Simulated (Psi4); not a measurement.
# MP2, SCS-MP2 and SOS-MP2 from spin components

System: H3AlCl2O, singlet, geometry from GFN2-xTB (such geometries of metal compounds can be far from the true shape). Level: MP2/cc-pVDZ run with Psi4. Sums are taken with unrounded values, so a last digit can differ.

The Psi4 input:
```
memory 2 GB

molecule mol {
0 1
Al   -0.363208    0.149387    0.353758
H    -1.471300    0.320446    1.393396
Cl    1.540663    0.315855    1.099360
Cl   -0.892223    0.685202   -1.554489
O    -0.476237   -1.819558    0.183350
H     0.023447   -2.443020    0.721304
H    -1.044043   -2.280960   -0.443139
}

set {
  basis cc-pvdz
  reference rhf
  freeze_core true
}

energy('mp2')
print_variables()
```

It gave an SCF energy of -1237.708772 Eh, a same-spin correlation energy of -0.137991 Eh and an opposite-spin one of -0.394540 Eh.

Q: Work out the MP2, SCS-MP2 (6/5 and 1/3) and SOS-MP2 (1.3 and 0) correlation and total energies.

A: MP2: -0.394540 + (-0.137991) = -0.532530 Eh, total -1238.241303 Eh, as the program printed. SCS-MP2: 1.2 × (-0.394540) + (-0.137991)/3 = -0.519445 Eh, total -1238.228217 Eh. SOS-MP2: 1.3 × (-0.394540) = -0.512902 Eh, total -1238.221674 Eh. Opposite spins carry 74 % of the MP2 correlation; same-spin pairs are already kept apart by exchange.
